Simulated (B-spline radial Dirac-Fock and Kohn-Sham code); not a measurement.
Method: relaxed Dirac-Fock hole states (ΔSCF) with Breit and QED corrections and a finite nucleus. Computed with an atomic code on a B-spline grid. Electron correlation is not included.

Q: An atom or ion in its tabulated ground configuration has these computed binding energies (the last is its least bound level). Which is it?

```
level  binding energy (eV)
    K             102486.9
   L1              23875.4
   L2              23243.0
   L3              20598.4
   M1               9690.2
 M2,3               9021.8
```

A: At⁷²⁺: Z = 85 with 13 electrons, [Ne] 3s2 3p1. The hydrogen-like estimate √(E/Ry) = 86.8 for the K level lies 1.8 above Z (screening lowers it, relativity raises it); the outermost level, at 9021.8 eV, fixes the charge.

Q: An atom or ion in its tabulated ground configuration has these computed binding energies (the last is its least bound level). Which is it?

| level | binding energy (eV) |
| --- | --- |
| K | 82329.7 |
| L1 | 15977.5 |
| L3 | 13535.2 |
| M1 | 5017.1 |
| N1 | 2166.7 |
| N3 | 1917.9 |
| N4,5 | 1711.5 |

A: Au³⁷⁺: Z = 79 with 42 electrons, [Kr] 4d6. The hydrogen-like estimate √(E/Ry) = 77.8 for the K level lies 1.2 below Z (screening lowers it, relativity raises it); the outermost level, at 1711.5 eV, fixes the charge.
